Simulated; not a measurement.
Ac45+, configuration [Kr] 4d8 (the NIST ground configuration). Calculated with a radial shooting solver on a logarithmic mesh with Libxc functionals: Dirac Kohn-Sham, LB94 model potential, spin-unpolarised, spherical densities, finite nucleus; open shells fill j = l - 1/2 first; Fermi nuclear charge, rms radius 5.6697 fm.

Normalised radial functions P(r) = r R(r) (large component), r in bohr:

r,3d3/2,3d5/2,4s1/2
0.0009424,0.0002,0.0000,0.2750
0.001373,0.0005,0.0001,0.3493
0.002015,0.0011,0.0004,0.4349
0.002958,0.0027,0.0011,0.5209
0.004309,0.0064,0.0033,0.5855
0.006326,0.0160,0.0096,0.5937
0.009287,0.0400,0.0272,0.4867
0.01363,0.0988,0.0741,0.2036
0.01986,0.2318,0.1871,-0.2524
0.02916,0.5204,0.4456,-0.7504
0.0428,1.0567,0.9488,-0.8833
0.06234,1.8258,1.7044,-0.2349
0.09153,2.5710,2.4872,0.9517
0.1344,2.6653,2.6700,1.1747
0.1973,1.7923,1.8633,-0.5438
0.2873,0.6694,0.7259,-2.0933
0.4218,0.1043,0.1195,-1.4581
0.6193,0.0047,0.0058,-0.3097
0.902,0.0000,0.0001,-0.0160
1.324,0.0000,0.0000,-0.0001

3d3/2: eigenvalue -5414.6 eV, 0 radial nodes, <r> = 0.139 bohr, 90 % of the charge inside 0.216 bohr. 3d5/2: eigenvalue -5257.3 eV, 0 radial nodes, <r> = 0.144 bohr, 90 % of the charge inside 0.222 bohr. 4s1/2: eigenvalue -3078.7 eV, 3 radial nodes at r = 0.0164, 0.0675, 0.179 bohr, <r> = 0.316 bohr, 90 % of the charge inside 0.449 bohr.

Run time: the calculation behind this took 0.11 s of wall time on one thread (processor not recorded).
